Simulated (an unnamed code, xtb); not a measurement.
CH3FMgSn: which of two structures lies lower

Structure I: a singlet given by its coordinates. Structure II: `[CH3][Sn][Mg][F]`, a singlet. Both are isolated molecules in the gas phase, relaxed with B3LYP-D3(BJ)/def2-SVP.

I (Å):

```xyz
7

C     0.1074   -1.2739    0.0843
F    -1.2429    0.2792   -3.1734
Mg   -0.6133   -0.4187   -1.6796
Sn    1.6890   -0.0970    0.9986
H     0.4207   -2.3042   -0.1550
H    -0.8192   -1.2822    0.6892
H     0.5068    1.1460    1.5576
```

Close contacts (Å): C1–Mg3 2.09, C1–Sn4 2.17, F2–Mg3 1.76, Mg3–Sn4 3.55, C1–H5 1.10, C1–H6 1.11, Sn4–H7 1.80.

II (Å):

```xyz
7

C    -0.9851    0.5825    0.3837
F     2.3284   -3.4168    1.2349
Mg    1.7945   -1.7267    1.3015
Sn    0.9494    1.0418    1.4252
H    -0.7943    0.1513   -0.6133
H    -1.5849    1.4972    0.2704
H    -1.5661   -0.1612    0.9544
```

Energies in hartree; the thermal terms are from B3LYP-D3(BJ)/def2-SVP harmonic frequencies (ideal gas, rigid rotor, one conformer each, 298.15 K, 1 atm) and include the zero-point energy:

|  | I | II |
| --- | --- | --- |
| E, CCSD(T)/def2-TZVP | −553.084062 | −553.098923 |
| zero-point energy | 0.032010 | 0.037041 |
| H(298 K) − E | 0.039680 | 0.045139 |
| G(298 K) − E | −0.000930 | 0.002755 |

Problem. Work out ΔE, ΔE₀, ΔH and ΔG for I → II in kcal/mol (1 Eh = 627.51 kcal/mol) and the equilibrium ratio [II]/[I].

Solution. 1. ΔE = −553.098923 − (−553.084062) = −0.014861 Eh = −9.33 kcal/mol.
2. ΔE₀ = ΔE + ΔZPE = −0.014861 + (+0.005031) Eh = −6.17 kcal/mol.
3. ΔH = ΔE + (+0.005459) Eh = −5.90 kcal/mol.
4. ΔG = ΔE + (+0.003685) Eh = −7.01 kcal/mol, so ΔS = (ΔH − ΔG)/T = +15.6 J/(mol K).
5. kT = 0.9442 mEh, so K = [II]/[I] = exp(−ΔG/kT) = exp(+11.84) ≈ 1.4 × 10^5.

Structure II is favoured at this temperature. An error of 1 kcal/mol in ΔG would change K by a factor of 5.4. Mirror images and further conformers aren't counted.

Other levels gave ΔE = −11.2 (B3LYP-D3(BJ)/def2-SVP); −13.8 (HF/def2-TZVP); −8.1 (MP2/def2-TZVP) kcal/mol. The correlated steps freeze 7 core orbitals; the filled d shell of Sn is correlated; the last core shell of Mg is correlated, in a basis made for valence electrons. Atoms past krypton carry core potentials in the def2 sets, without spin–orbit terms. Programs: unnamed code.

Hardware: 12 runs behind this (inputs of 7 atoms), on 2 threads of Arm Neoverse V1. The hosts were shared. The unnamed code was a development build.
